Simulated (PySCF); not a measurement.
## Telling isomers of C5H6ClNO2 apart by NMR

Rapidly exchanging positions averaged, in vacuum, relativity neglected, one conformer. Structure optimised with GFN2-xTB; shieldings: GIAO PBE0/pcSseg-1; PySCF 2.14.

Chemical shifts δ = σref − σ; ¹H (31.72 ppm), ¹³C (186.93 ppm) against TMS, all at this level. Where no couplings were computed, multiplicities follow the n + 1 count of equivalent neighbours, and m marks all less simple cases (inequivalent or close neighbours, rings, F or P nearby). Acid and N–H amide carbonyl carbons lie up to 10 ppm further downfield in solution (hydrogen bonding). Shifts are as computed. Against solution values, carbons near 30 ppm lie about +3 ppm off and those near 130 ppm about +5 ppm; carbons on Cl a further +6 ppm. Of 1211 compounds with measured shifts, 218 miss one by over three times the rms of a fit or turn the order of signals round; such compounds aren't used in these exercises. Groups on amide-type nitrogens are kept apart (slow C–N rotation). Carbons bonded to Cl come out too deshielded. OH and NH positions are gas-phase values without hydrogen bonding to other molecules.

(1) Tabulate the signals of `N#C[C@@H]1OCOC[C@@H]1Cl`, `COCc1cnoc1Cl`, `NC(=O)[C@H]1C=C(Cl)CO1` and their relative energies.

(2) What is the quickest way to tell N#C[C@@H]1OCOC[C@@H]1Cl from NC(=O)[C@H]1C=C(Cl)CO1?

(3) What is the quickest way to tell COCc1cnoc1Cl from NC(=O)[C@H]1C=C(Cl)CO1?

(4) What is the quickest way to tell N#C[C@@H]1OCOC[C@@H]1Cl from COCc1cnoc1Cl?

Results:

(1) 
| SMILES | carbon types | δC | δH | E rel. (kcal/mol) |
| --- | --- | --- | --- | --- |
| N#C[C@@H]1OCOC[C@@H]1Cl | 1×C 2×CH 2×CH2 | 118.5, 92.4, 72.2, 70.6, 55.9 | 5.25 (m, 1H), 5.08 (m, 1H), 4.88 (m, 1H), 4.29 (m, 1H), 4.06 (m, 1H), 4.00 (m, 1H) | 21.7 |
| COCc1cnoc1Cl | 2×C 1×CH 1×CH2 1×CH3 | 169.5, 156.6, 120.7, 67.0, 61.3 | 8.25 (s, 1H), 4.19 (s, 2H), 3.62 (s, 3H) | 47.3 |
| NC(=O)[C@H]1C=C(Cl)CO1 | 2×C 2×CH 1×CH2 | 171.3, 140.0, 132.6, 92.6, 82.0 | 6.50 (br, 1H), 6.18 (d, 1H), 5.35 (m, 1H), 4.91 (m, 1H), 4.86 (m, 1H), 4.55 (br, 1H) | 0.0 |

Energies are electronic energies at PBE0/pcSseg-1 on these geometries, without zero-point or thermal terms, each for the one conformer computed, which needn't be the lowest.

(2) Both give the same number of carbon signals, but DEPT or the intensities differ. The first has an sp3 CH bonded to Cl at 55.9 ppm, the second an alkene CH at 132.6 ppm. Their most deshielded carbons lie at 118.5 and 171.3 ppm. In the proton spectra the most deshielded non-exchanging signals are 5.25 (m, 1H) and 6.18 (d, 1H).

(3) Both give the same number of carbon signals, but DEPT or the intensities differ. The first has a methyl carbon bonded to O (CH3) at 61.3 ppm, the second an sp3 CH bonded to O, α to a carbonyl at 92.6 ppm. Their most deshielded carbons lie at 169.5 and 171.3 ppm. In the proton spectra the most deshielded non-exchanging signals are 8.25 (s, 1H) and 6.18 (d, 1H).

(4) Both give the same number of carbon signals, but DEPT or the intensities differ. The first has an sp3 CH bonded to O, α to a nitrile at 70.6 ppm, the second an aromatic CH next to a ring nitrogen at 156.6 ppm. Their most deshielded carbons lie at 118.5 and 169.5 ppm. In the proton spectra the most deshielded non-exchanging signals are 5.25 (m, 1H) and 8.25 (s, 1H).

Timing: 3 timed runs behind this (PBE0/pcSseg-1 NMR shielding; inputs of 15 atoms) needed 83 to 93 s of wall time each, on one thread of Intel Xeon at 2.5 GHz. The hosts were shared, so the times are rough.
